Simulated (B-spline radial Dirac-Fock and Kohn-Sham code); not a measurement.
**Binding energies of Am⁹⁰⁺ at several levels of theory**

System: americium as Am⁹⁰⁺, configuration [He] 2s2 2p1.

The density-functional columns are spherical, spin-unpolarised Dirac-Kohn-Sham results without Breit or QED terms: −ε is minus the orbital energy of the initial state and ΔSCF the difference of two total energies. The reference in the last column comes from relaxed Dirac-Fock hole states (ΔSCF) with Breit and QED corrections and a finite nucleus. All numbers are from a radial finite-basis atomic code, in eV; a selection of levels is shown. For the 1s level of heavy atoms much of the gap between ΔSCF and the reference is the Breit and QED part, -715.2 eV here; for other levels the error of the functional can be larger.

| level | LDA −ε | LDA ΔSCF | Dirac-Fock |
| --- | --- | --- | --- |
| K | 137534.1 | 138434.1 | 137693.4 |
| L1 | 34511.0 | 34731.2 | 34612.7 |
| L2,3 | 30888.5 | 31127.8 | 31088.9 |

Values without a named source are computed, but for edge energies of neutral atoms, which are taken from tables.
